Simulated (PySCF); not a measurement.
Structure with atom numbers: `[CH3:1][CH:2]([CH3:3])[O:4][C@H:5]([O:6][SiH3:7])[SiH2:8][Cl:9]` (H(Xn): hydrogen on atom n). Ha(Si8) is pro-R; Hb(Si8) is pro-S.

Method: GFN2-xTB structure, GIAO PBE0/pcSseg-1 shieldings, in PySCF (no solvent model, one averaged value for each set of equivalent atoms, single conformer, no relativistic terms).

References, each an isolated molecule treated in the same way: $^{13}$C (186.93 ppm), $^{1}$H (31.72 ppm), $^{29}$Si (349.16 ppm) vs TMS; H2O for $^{17}$O (336.08 ppm); HCl for $^{35}$Cl (949.78 ppm).

```tsv
atoms	nucleus	count	δ (ppm)
H(C2)	$^{1}$H	1	?
O6	$^{17}$O	1	56.4
C2	$^{13}$C	1	84.4
H(C1)	$^{1}$H	3	1.49
H(C5)	$^{1}$H	1	4.83
Si7	$^{29}$Si	1	?
C5	$^{13}$C	1	105.9
Hb(Si8)	$^{1}$H	1	4.77
C3	$^{13}$C	1	26.0
H(C3)	$^{1}$H	3	1.30
H(Si7)	$^{1}$H	3	4.91
Si8	$^{29}$Si	1	-27.7
Cl9	$^{35}$Cl	1	?
C1	$^{13}$C	1	28.0
Ha(Si8)	$^{1}$H	1	?
O4	$^{17}$O	1	?
```

**Question.** Estimate the values marked ?.

**Answer.** 
- Ha(Si8): 4.99 ppm, hydrogen on a silicon bonded to C, Cl
- H(C2): 3.47 ppm, hydrogen on an sp3 CH bonded to O; its carbon carries O, hence the downfield position
- O4: 125.7 ppm, ether oxygen
- Si7: -42.6 ppm, silicon bonded to O, 3 H
- Cl9: -74 ppm, chlorine bonded to Si

Shifts are as computed. Against solution values, carbons near 30 ppm lie about +3 ppm off and those near 130 ppm about +5 ppm. Of 1211 compounds with measured shifts, 218 miss one by over three times the rms of a fit or turn the order of signals round; such compounds aren't used in these exercises. Experimental scales use liquid or dissolved standards, which lie at an offset from isolated H2O (liquid H2O: subtract about 36 ppm).

Cost: the PBE0/pcSseg-1 NMR shielding run behind this (22 atoms in its input) took 1.8 min (wall time) on one thread of Intel Xeon at 2.7 GHz, with a peak memory of 1.1 GiB. The host was shared with other jobs, which can slow a run.
